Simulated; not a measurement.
Reactions of `CB[Se]C`.

Gas-phase electronic energies from the program, PBE0-D4/def2-TZVP geometries. CCSD(T)/CBS adds triple-zeta CCSD(T) − MP2 to the extrapolated MP2 energy (def2 sets, frozen cores). This one scheme is used for every species, atoms too. For atomizations the MP2-based limit and the directly extrapolated one differ by several kJ/mol either way, and by 10 to 25 for some Ge, Se and Sn compounds, so smaller differences from it don't rank the levels. DFT in def2-TZVPP. No spin–orbit coupling; open shells (•) take unrestricted orbitals. Spin–orbit coupling would lower the free atoms: a little for B, C; clearly for Se. For Ge, Se outer-core shells are correlated without core-valence functions, so the limit isn't a true one: a few kJ/mol of doubt a bond, and 10 to 20 or more in all where bonds break to atoms. Scalar relativity is left out up to krypton. Each species was taken in one conformer, which may not be the lowest. Close contacts that the SMILES don't draw, and that count in the energies: H···Al 1.94 Å in `CB[Se][AlH][SH]`.

```
                                                                       reaction  B2PLYP (kcal/mol)  ωB97X-V (kcal/mol)  CCSD/CBS(def2) (kcal/mol)
          `CB[Se]C` + `C[SiH2][CH2][AlH][SH]` → `CB[Se][AlH][SH]` + `CC[SiH2]C`              -21.3               -21.8                      -22.8
                           `CB[Se]C` + `[SiH3][SeH]` → `C[Se][Se][SiH3]` + `BC`               19.2                18.9                       19.3
                                             `CB[Se]C` → B• + 2 C• + 7 H• + Se•              948.6               957.7                      944.4
                                            `CB[Se]C` + `CF` → `CB[Se]CF` + CH₄               -2.2                -2.4                       -1.6
                               `CB[Se]C` + `C[SiH2]F` → `CBC[SiH2]F` + `C[SeH]`               18.6                17.1                       18.1
                  `CB[Se]C` + `FC(F)([SiH3])Cl` → `C[SiH2]C(F)(F)Cl` + `B[Se]C`               -0.6                -0.8                       -0.8
`CB[Se]C` + `C[O][Ge]([CH3])([NH2])[Cl]` → `C[O][Ge]([CH3])([Cl])[Se]C` + `CBN`              -22.6               -22.4                      -21.8
                                  `CB[Se]C` + `C=C(N)N` → `C=C(N)NC` + `B[Se]C`               19.1                18.6                       19.4
                             `CB[Se]C` + `[AlH2][SH]` → `CB[Se][AlH][SH]` + CH₄              -38.9               -39.0                      -40.5
                                    `CB[Se]C` + `C=CCCF` → `CB[Se]CF` + `C=CCC`                3.2                 3.3                        3.6
```

Q: Give the CCSD(T)/CBS values in the same order. (An estimate is asked.)

A: Computed: -23.1, 19.5, 956.2, -1.9, 18.8, -0.9, -21.8, 19.2, -41.6, 3.4 kcal/mol.

Largest T1 diagnostic: 0.014, for B•.

Wall-clock times of runs on species here (5 to 16 atoms): PBE0-D4/def2-TZVPP single point (24 runs), 0.25 to 13 s each on 2 to 4 threads, plus one NVIDIA H100 GPU for 2 of the runs; wB97X-V/def2-TZVPP single point (24 runs), 0.75 to 15 s each on 2 to 4 threads, plus one NVIDIA H100 GPU for 2 of the runs; PBE0-D4/def2-TZVP relaxation (24 runs), 0.85 s to 2 min each on 2 to 4 threads, plus one NVIDIA H100 GPU for 2 of the runs; CCSD(T)/def2-TZVPP single point (24 runs), 0.55 s to 16 min each on 2 to 4 threads, plus one NVIDIA H100 GPU for 4 of the runs; PBE0-D4/def2-TZVP vibrational analysis (18 runs), 1.7 s to 20 min each on 2 to 4 threads, plus one NVIDIA H100 GPU for one of the runs. They ran on various AMD EPYC, Arm Neoverse and Intel Xeon processors (where recorded). Some hosts and some GPUs were shared, and the program was a development build.
